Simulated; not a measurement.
# Nudged elastic band run: ClFH$_{4}$OSi

Input:

```yaml
crystal:
  periodic: [false, false, false]
  atoms:
    - { symbol: Si, position_ang: [-0.75943, -0.677191, 0.084132] }
    - { symbol: F, position_ang: [0.723884, -1.046076, 0.697642] }
    - { symbol: H, position_ang: [-0.688269, -1.052749, -1.351305] }
    - { symbol: H, position_ang: [-1.763794, -1.450005, 0.846784] }
    - { symbol: O, position_ang: [-1.067155, 0.915356, 0.343601] }
    - { symbol: H, position_ang: [1.934672, 0.34946, 0.079092] }
    - { symbol: Cl, position_ang: [2.063996, 1.423667, -0.639042] }
    - { symbol: H, position_ang: [-0.443905, 1.537539, -0.060904] }
basis:
  gaussian: { orbitals: def2-SVP }
hamiltonian:
  xc: r2scan
  dispersion: d4
neb:
  order_check: false
  images: 5
  f_tol: 0.03
  max_iterations: 60
  final_atoms:
    - { symbol: Si, position_ang: [-0.49534483, 0.11503599, 0.03774883] }
    - { symbol: F, position_ang: [1.68141817, -1.88453115, 0.20246346] }
    - { symbol: H, position_ang: [-0.43324393, -0.64371928, -1.23492303] }
    - { symbol: H, position_ang: [-0.6875665, -0.69326674, 1.25507821] }
    - { symbol: O, position_ang: [-1.7096766, 1.23628809, 0.03157514] }
    - { symbol: H, position_ang: [2.079317, -1.04156534, 0.25087403] }
    - { symbol: Cl, position_ang: [1.3594191, 1.1086849, 0.20151098] }
    - { symbol: H, position_ang: [-1.79432342, 1.80307453, -0.74432762] }
  initial_path:
    images:
      - { positions_ang: [[-0.75943, -0.677191, 0.084132], [0.723884, -1.046076, 0.697642], [-0.688269, -1.052749, -1.351305], [-1.763794, -1.450005, 0.846784], [-1.067155, 0.915356, 0.343601], [1.934672, 0.34946, 0.079092], [2.063996, 1.423667, -0.639042], [-0.443905, 1.537539, -0.060904]] }
      - { positions_ang: [[-0.65392479, -0.53422374, 0.06150882], [0.84609689, -1.20597931, 0.5339864], [-0.60251391, -0.94210516, -1.3513175], [-1.44102775, -1.22338284, 1.00180546], [-1.19049756, 0.95389758, 0.26309592], [1.91584625, 0.02479108, 0.11254679], [1.92511476, 1.31734903, -0.40900159], [-0.79909489, 1.60965436, -0.2126243]] }
      - { positions_ang: [[-0.54841958, -0.39125649, 0.03888564], [0.96830979, -1.36588263, 0.3703308], [-0.51675882, -0.83146131, -1.35133], [-1.1182615, -0.99676068, 1.15682692], [-1.31384012, 0.99243917, 0.18259084], [1.8970205, -0.29987785, 0.14600159], [1.78623352, 1.21103106, -0.17896119], [-1.15428478, 1.68176973, -0.3643446]] }
      - { positions_ang: [[-0.44291437, -0.24828923, 0.01626245], [1.09052268, -1.52578594, 0.2066752], [-0.43100373, -0.72081747, -1.3513425], [-0.79549525, -0.77013851, 1.31184838], [-1.43718269, 1.03098075, 0.10208577], [1.87819475, -0.62454677, 0.17945638], [1.64735227, 1.10471309, 0.05107922], [-1.50947467, 1.75388509, -0.5160649]] }
      - { positions_ang: [[-0.46039119, -0.12718082, 0.02342458], [1.28748785, -1.64536768, 0.20527129], [-0.43175046, -0.69511807, -1.31253601], [-0.759519, -0.74451459, 1.29292499], [-1.52801399, 1.09941653, 0.07858222], [1.9452355, -0.76355296, 0.20326226], [1.55137455, 1.10603703, 0.10122314], [-1.60442425, 1.77028157, -0.59215247]] }
      - { positions_ang: [[-0.47786801, -0.00607242, 0.03058671], [1.48445301, -1.76494941, 0.20386737], [-0.4324972, -0.66941868, -1.27372952], [-0.72354275, -0.71889066, 1.2740016], [-1.6188453, 1.16785231, 0.05507868], [2.01227625, -0.90255915, 0.22706815], [1.45539682, 1.10736096, 0.15136706], [-1.69937383, 1.78667805, -0.66824005]] }
      - { positions_ang: [[-0.49534483, 0.11503599, 0.03774883], [1.68141817, -1.88453115, 0.20246346], [-0.43324393, -0.64371928, -1.23492303], [-0.6875665, -0.69326674, 1.25507821], [-1.7096766, 1.23628809, 0.03157514], [2.079317, -1.04156534, 0.25087403], [1.3594191, 1.1086849, 0.20151098], [-1.79432342, 1.80307453, -0.74432762]] }
```

Command:

```bash
$ dft run input.yaml --threads 2 --pin off --max-ram 3072MiB --backend cpu --events-out ev --progress --plain --runs-dir out
```

Output, in part (warnings, iteration lines, the closing report on the highest movable image, with atoms numbered from 0):

```
NEB end point (image 0): max|allowed force component| = 2.943e-2 eV/Å (the criterion of neb.relax_end_points is 1.000e-2)
NEB end point (image 6): max|allowed force component| = 2.427e-2 eV/Å (the criterion of neb.relax_end_points is 1.000e-2)
NEB iter   1: max|band force component| = 3.821e0 eV/Å  barrier→ = 1.8911 eV  barrier← = 1.3714 eV  Δτ_max = 0.1961 Å  (183 SCF iters)
NEB iter   2: max|band force component| = 1.563e0 eV/Å  barrier→ = 1.5242 eV  barrier← = 1.0045 eV  Δτ_max = 0.1962 Å  (150 SCF iters)
NEB iter   3: max|band force component| = 1.005e0 eV/Å  barrier→ = 1.5220 eV  barrier← = 1.0023 eV  Δτ_max = 0.1054 Å  (154 SCF iters)
NEB iter   4: max|band force component| = 4.956e-1 eV/Å  barrier→ = 1.4447 eV  barrier← = 0.9250 eV  CI = image 3  Δτ_max = 0.1619 Å  (143 SCF iters)
NEB iter   5: max|band force component| = 4.749e-1 eV/Å  barrier→ = 1.4101 eV  barrier← = 0.8903 eV  CI = image 3  Δτ_max = 0.0972 Å  (144 SCF iters)
NEB iter   6: max|band force component| = 1.677e-1 eV/Å  barrier→ = 1.3922 eV  barrier← = 0.8724 eV  CI = image 3  Δτ_max = 0.0601 Å  (143 SCF iters)
NEB iter   7: max|band force component| = 1.045e-1 eV/Å  barrier→ = 1.3818 eV  barrier← = 0.8621 eV  CI = image 3  Δτ_max = 0.0517 Å  (143 SCF iters)
NEB iter   8: max|band force component| = 8.429e-2 eV/Å  barrier→ = 1.3760 eV  barrier← = 0.8563 eV  CI = image 3  Δτ_max = 0.0301 Å  (144 SCF iters)
NEB iter   9: max|band force component| = 9.140e-2 eV/Å  barrier→ = 1.3728 eV  barrier← = 0.8530 eV  CI = image 3  Δτ_max = 0.0151 Å  (148 SCF iters)
NEB iter  10: max|band force component| = 7.191e-2 eV/Å  barrier→ = 1.3714 eV  barrier← = 0.8517 eV  CI = image 3  Δτ_max = 0.0151 Å  (145 SCF iters)
NEB iter  11: max|band force component| = 4.545e-2 eV/Å  barrier→ = 1.3703 eV  barrier← = 0.8505 eV  CI = image 3  Δτ_max = 0.0151 Å  (149 SCF iters)
NEB iter  12: max|band force component| = 2.940e-2 eV/Å  barrier→ = 1.3693 eV  barrier← = 0.8496 eV  CI = image 3  Δτ_max = 0.0150 Å  (146 SCF iters)
NEB iter  13: max|band force component| = 3.670e-2 eV/Å  barrier→ = 1.3686 eV  barrier← = 0.8489 eV  CI = image 3  Δτ_max = 0.0291 Å  (30 SCF iters)
NEB iter  14: max|band force component| = 4.576e-2 eV/Å  barrier→ = 1.3681 eV  barrier← = 0.8484 eV  CI = image 3  Δτ_max = 0.0145 Å  (144 SCF iters)
NEB iter  15: max|band force component| = 4.280e-2 eV/Å  barrier→ = 1.3678 eV  barrier← = 0.8481 eV  CI = image 3  Δτ_max = 0.0074 Å  (146 SCF iters)
NEB iter  16: max|band force component| = 3.730e-2 eV/Å  barrier→ = 1.3677 eV  barrier← = 0.8480 eV  CI = image 3  Δτ_max = 0.0044 Å  (129 SCF iters)
NEB iter  17: max|band force component| = 1.773e-2 eV/Å  barrier→ = 1.3677 eV  barrier← = 0.8480 eV  CI = image 3  Δτ_max = 0.0000 Å  (251 SCF iters)
Total energy: -25217.01993319 eV, -926.7083898347 hartree
Atom 0 at    -0.471287    -0.316230    -0.031089 Å, force     0.001505    -0.001974    -0.003725 eV/Å
Atom 1 at     1.181385    -1.167731     0.678350 Å, force    -0.004380    -0.001813     0.003439 eV/Å
Atom 2 at    -0.470298    -0.896876    -1.391590 Å, force    -0.000469    -0.000604    -0.001103 eV/Å
Atom 3 at    -1.127651    -1.206908     0.953828 Å, force     0.001250    -0.000724     0.000547 eV/Å
Atom 4 at    -1.338545     1.062473     0.254900 Å, force     0.001611     0.002022     0.003198 eV/Å
Atom 5 at     1.747291    -0.398126     0.275409 Å, force     0.001968     0.001658    -0.001092 eV/Å
Atom 6 at     1.476497     1.062639    -0.568056 Å, force    -0.002101     0.001917     0.000031 eV/Å
Atom 7 at    -0.997393     1.860759    -0.171753 Å, force     0.000616    -0.000483    -0.001295 eV/Å
Dipole moment:     0.007451    -0.056478    -0.060802 e Å
```

The run converged. The band force fell under the threshold earlier too, but the program's further tests of the path sent the band on. A vibrational analysis at the climbing image gives one clearly imaginary mode, 284i cm⁻¹: a first-order saddle point. The orbitals stay closed-shell, which can raise the energy where a bond breaks towards radicals; this wasn't checked here.

Final band (atoms are numbered from 1 in the order of the input):

```json
{"image": "0", "path coordinate (Å)": "0.00", "energy (kcal/mol)": "0.0", "Si1–F2 (Å)": "1.65", "H6–Cl7 (Å)": "1.30", "Si1–Cl7 (Å)": "3.59"}
{"image": "1", "path coordinate (Å)": "0.59", "energy (kcal/mol)": "2.6", "Si1–F2 (Å)": "1.66", "H6–Cl7 (Å)": "1.31", "Si1–Cl7 (Å)": "3.27"}
{"image": "2", "path coordinate (Å)": "1.19", "energy (kcal/mol)": "17.3", "Si1–F2 (Å)": "1.74", "H6–Cl7 (Å)": "1.38", "Si1–Cl7 (Å)": "2.82"}
{"image": "3", "path coordinate (Å)": "1.78", "energy (kcal/mol)": "31.5", "Si1–F2 (Å)": "1.99", "H6–Cl7 (Å)": "1.71", "Si1–Cl7 (Å)": "2.45"}
{"image": "4", "path coordinate (Å)": "2.56", "energy (kcal/mol)": "22.0", "Si1–F2 (Å)": "2.51", "H6–Cl7 (Å)": "1.98", "Si1–Cl7 (Å)": "2.19"}
{"image": "5", "path coordinate (Å)": "3.34", "energy (kcal/mol)": "13.5", "Si1–F2 (Å)": "2.91", "H6–Cl7 (Å)": "2.17", "Si1–Cl7 (Å)": "2.12"}
{"image": "6", "path coordinate (Å)": "4.12", "energy (kcal/mol)": "12.0", "Si1–F2 (Å)": "2.96", "H6–Cl7 (Å)": "2.27", "Si1–Cl7 (Å)": "2.11"}
```

Time of the run: 3.7 min on 2 threads of Arm Neoverse V1, on a shared host, peak memory 0.14 GiB.
